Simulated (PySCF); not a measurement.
Gas-phase reaction: SiH2Br2 + F2 + HF = 2 BrF + SiH3F

Method: PySCF energies (xtb for GFN2) plus ideal-gas RRHO corrections (1 bar). † marks an energy on the PBE0/def2-TZVP geometry and frequencies; other levels use their own. MP2 and CCSD(T) freeze the core. All species are closed-shell singlets. Br: all electrons, no relativistic terms. MP2 isn't extrapolated to the basis-set limit; its ΔH°(298 K) is 31.8 kJ in def2-SVP and 7.0 kJ in def2-TZVPP. CCSD(T) isn't extrapolated to the basis-set limit; its ΔH°(298 K) is 24.1 kJ in def2-SVP and 0.4 kJ in def2-TZVPP. The harmonic model lacks anharmonicity and excited electronic states, which grow with temperature; levels with a mode under 35 cm⁻¹ are left out. Soft modes under 120 cm⁻¹ make the harmonic entropy rough for SiH2Br2.

| level | ΔE electronic, kJ | ΔH°(298 K), kJ | ΔS°(298 K), J/K | ΔG°(1000 K), kJ |
|---|---|---|---|---|
| CCSD(T)/def2-TZVPP† | 6 | 0 | 10 | -5 |
| GFN2-xTB | -104 | -109 | 11 | -118 |
| HF/def2-TZVP† | -35 | -40 | 10 | -46 |
| MP2/def2-SVP† | 37 | 32 | 10 | 26 |
| PBE/def2-TZVP† | -8 | -13 | 10 | -19 |
| PBE0/def2-QZVP† | -3 | -8 | 10 | -14 |
| ωB97M-V/def2-TZVP† | -13 | -18 | 10 | -24 |
ΔH° is lowest at GFN2-xTB and highest at MP2/def2-SVP†. No reference value is set beside these.
